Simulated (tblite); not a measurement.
C6H13NO2Si.
Bonds: C1–C2, C2–O3 (double), C2–N4, N4–Si5, Si5–C6, C6–C7, C7–O8, O8–C9, C9–C10, Si5–C10. Hydrogens: H11, H12, H13 on C1; H14 on N4; H15 on Si5; H16, H17 on C6; H18, H19 on C7; H20, H21 on C9; H22, H23 on C10.

A start from a force field or distance geometry was refined with GFN2-xTB geometry optimisation, gas phase (tblite). Values at the start:

```tsv
coordinate	start
C1–C2	1.493 Å
C1–H11	1.115 Å
C2=O3	1.253 Å
C2–N4	1.424 Å
N4–Si5	1.768 Å
N4–H14	1.042 Å
Si5–C6	1.889 Å
Si5–H15	1.447 Å
C6–C7	1.529 Å
C6–H16	1.100 Å
C6–H17	1.117 Å
C7–O8	1.386 Å
C7–H18	1.138 Å
C7–H19	1.093 Å
C1–C2–O3	121.7°
C1–C2–N4	119.3°
C2–N4–Si5	124.4°
N4–Si5–C6	111.6°
N4–Si5–C10	111.3°
Si5–C6–C7	101.9°
C6–Si5–C10	101.7°
C6–C7–O8	103.6°
N4–Si5–C6–C7	176°
N4–Si5–C10–C9	-166°
Si5–C6–C7–O8	-72°
C6–C7–O8–C9	86°
```

Question: How do these coordinates change at the GFN2-xTB level?

Answer: 
```json
{"coordinate": "C2–N4", "GFN2-xTB (Å or °)": "1.346", "change": "-0.078"}
{"coordinate": "C2=O3", "GFN2-xTB (Å or °)": "1.216", "change": "-0.037"}
{"coordinate": "C7–H18", "GFN2-xTB (Å or °)": "1.101", "change": "-0.037"}
{"coordinate": "N4–H14", "GFN2-xTB (Å or °)": "1.006", "change": "-0.036"}
{"coordinate": "C1–H11", "GFN2-xTB (Å or °)": "1.088", "change": "-0.027"}
{"coordinate": "C6–H17", "GFN2-xTB (Å or °)": "1.090", "change": "-0.027"}
{"coordinate": "C7–O8", "GFN2-xTB (Å or °)": "1.407", "change": "+0.021"}
{"coordinate": "Si5–H15", "GFN2-xTB (Å or °)": "1.465", "change": "+0.018"}
{"coordinate": "C1–C2", "GFN2-xTB (Å or °)": "1.506", "change": "+0.013"}
{"coordinate": "C6–H16", "GFN2-xTB (Å or °)": "1.089", "change": "-0.011"}
{"coordinate": "N4–Si5", "GFN2-xTB (Å or °)": "1.757", "change": "-0.011"}
{"coordinate": "Si5–C6", "GFN2-xTB (Å or °)": "1.899", "change": "+0.010"}
{"coordinate": "C7–H19", "GFN2-xTB (Å or °)": "1.095", "change": "+0.002"}
{"coordinate": "C6–C7", "GFN2-xTB (Å or °)": "1.527", "change": "-0.002"}
{"coordinate": "C2–N4–Si5", "GFN2-xTB (Å or °)": "112.1", "change": "-12.3"}
{"coordinate": "C6–C7–O8", "GFN2-xTB (Å or °)": "113.7", "change": "+10.1"}
{"coordinate": "N4–Si5–C6", "GFN2-xTB (Å or °)": "105.7", "change": "-5.9"}
{"coordinate": "Si5–C6–C7", "GFN2-xTB (Å or °)": "107.3", "change": "+5.4"}
{"coordinate": "N4–Si5–C10", "GFN2-xTB (Å or °)": "114.1", "change": "+2.8"}
{"coordinate": "C1–C2–O3", "GFN2-xTB (Å or °)": "124.3", "change": "+2.6"}
{"coordinate": "C1–C2–N4", "GFN2-xTB (Å or °)": "117.5", "change": "-1.8"}
{"coordinate": "C6–Si5–C10", "GFN2-xTB (Å or °)": "103.1", "change": "+1.4"}
{"coordinate": "Si5–C6–C7–O8", "GFN2-xTB (Å or °)": "-58", "change": "+14"}
{"coordinate": "N4–Si5–C6–C7", "GFN2-xTB (Å or °)": "163", "change": "-13"}
{"coordinate": "C6–C7–O8–C9", "GFN2-xTB (Å or °)": "74", "change": "-12"}
{"coordinate": "N4–Si5–C10–C9", "GFN2-xTB (Å or °)": "-156", "change": "+10"}
```

The energy falls by 93.7 kJ/mol over 169 L-BFGS steps, the largest force on an atom goes from 3.30 to 0.009 eV/Å, and the atoms move by 0.376 Å rms after alignment. The bond that changes most is C2–N4 (amide carbonyl carbon to amide nitrogen), which shortens by 0.078 Å. Bonds longer at the end by more than 0.005 Å: 7 of 23; shorter: 12. Among the dihedrals that turn most is H12–C1–C2–N4, from 15° to 60°. Rotational constants go from 2810, 588.5, 525.1 to 2779, 625.1, 551.3 MHz.

The run took 1.4 s of wall time on one thread, Arm Neoverse V2 (aarch64), no GPU, shared host.

Its GFN2-xTB frequencies are all real (lowest 59 cm⁻¹). One conformer, not necessarily the lowest. 3 starts were optimised and ended at 0.00, 3.12 and 4.11 kcal/mol (GFN2-xTB); the lowest of these is shown.

All values are computed, not measured.
